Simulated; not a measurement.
Cost and result up the ladder for the cluster Si₆C₃ (9 atoms). Total charge 0; singlet. Geometry: B3LYP-D4/def2-SVP.

```
atom   x (Å)   y (Å)   z (Å)
 Si1  -2.850  -1.141   0.055
 Si2   0.276   0.829   2.607
 Si3   2.211   0.004   0.886
 Si4   2.800   1.125  -1.222
 Si5  -1.476   0.502   1.210
 Si6   0.745   0.207  -1.151
  C7   0.332   0.443   0.692
  C8  -1.536  -1.088  -1.195
  C9  -0.501  -0.881  -1.882
```

The program on 4 threads of Arm Neoverse V1 on a shared host. Times are rough, and most runs start from the orbitals of an earlier one. No level here is sound enough to serve as a yardstick. Binding counts from free atoms at the same level (Si triplet, C triplet; other spins of the atoms weren't run), without zero-point energy or a counterpoise term.

Correlated methods freeze 33 core orbitals. The rows differ in basis, and correlated rows in double-zeta sets carry the largest basis error. Another isomer (singlet) lies 0.63 eV lower at PBE0-D4/def2-TZVP; other spin states weren't run for this one.

Correlated methods converge slowly with the basis, most of all in double-zeta sets.

| level | functions | wall time | binding energy per atom (eV) | remarks |
| --- | --- | --- | --- | --- |
| revPBE-D4/def2-TZVP | 315 | 7 s | 4.29 | restricted SCF unstable in HF |
| PBE-D4/def2-TZVP (with forces) | 315 | 8.5 s | 4.41 | restricted SCF unstable in HF |
| PBE0-D4/def2-TZVP | 315 | 16 s | 4.21 | restricted SCF unstable in HF |
| r2SCAN-D4/def2-TZVP | 315 | 16 s | 4.20 | restricted SCF unstable in HF |
| CAM-B3LYP-D4/def2-TZVP | 315 | 22 s | 3.95 | restricted SCF unstable in HF |
| CCSD(T)/def2-SVP | 150 | 28 s | 3.72 | large T1 (0.032), restricted SCF unstable |
